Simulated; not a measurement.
C₄H₇FOSi, singlet, geometry from GFN2-xTB; CAM-B3LYP/STO-3G.

Here is a job for the program.
Input:
```yaml
crystal:
  periodic: [false, false, false]
  atoms:
    - {symbol: F, position_ang: [-1.00354142, 0.00100263, 1.62950894]}
    - {symbol: C, position_ang: [-1.37109201, 0.14645723, 0.29411066]}
    - {symbol: C, position_ang: [-0.73841117, 1.39040680, -0.25832650]}
    - {symbol: C, position_ang: [0.57416672, 1.45491467, -0.44343483]}
    - {symbol: Si, position_ang: [1.53568041, -0.14497187, -0.18404797]}
    - {symbol: O, position_ang: [0.43074764, -1.27250671, -0.59727436]}
    - {symbol: C, position_ang: [-0.94305773, -1.13105788, -0.43766915]}
    - {symbol: H, position_ang: [-2.46586536, 0.21025816, 0.29697588]}
    - {symbol: H, position_ang: [-1.40591909, 2.22048501, -0.45152477]}
    - {symbol: H, position_ang: [1.01436734, 2.36848077, -0.81282138]}
    - {symbol: H, position_ang: [2.57119923, -0.36096550, -1.18321599]}
    - {symbol: H, position_ang: [1.96797939, -0.27353041, 1.20627748]}
    - {symbol: H, position_ang: [-1.31210798, -1.99107561, 0.13468197]}
    - {symbol: H, position_ang: [-1.41292255, -1.13734113, -1.42916808]}
basis:
  gaussian:
    orbitals: STO-3G
    point_charges:
      - {charge: 0.5, position_ang: [4.1633, -3.9898, -0.3533]}
hamiltonian:
  xc: cam_b3lyp
```

The log (banner, timings and long lists left out):

```
Functional definition: CAM-B3LYP
630 factors; integrals over basis functions are off by at most 4.2e-5 eV
240 factors; integrals over basis functions are off by at most 2.2e-6 eV
mean field evaluation 1: about -16684.6324 eV, gradient 2.9e1 eV
mean field evaluation 2: about -16685.8740 eV, gradient 2.4e1 eV
mean field evaluation 4: about -16687.3959 eV, gradient 1.3e0 eV
mean field evaluation 8: about -16687.3376 eV, gradient 2.6e-2 eV
mean field -16687.33761740 eV, -613.2483463556 hartree, gradient 4.4e-5 eV, S^2 0.000000; 0 other end points of the search recorded, 0 dependent functions left out
reference -16687.33771797 eV, -613.2483500518 hartree; 31, 31 occupied and 15, 15 virtual orbitals, 630 factors
Total energy: -16687.33771797 eV, -613.2483500518 hartree
```
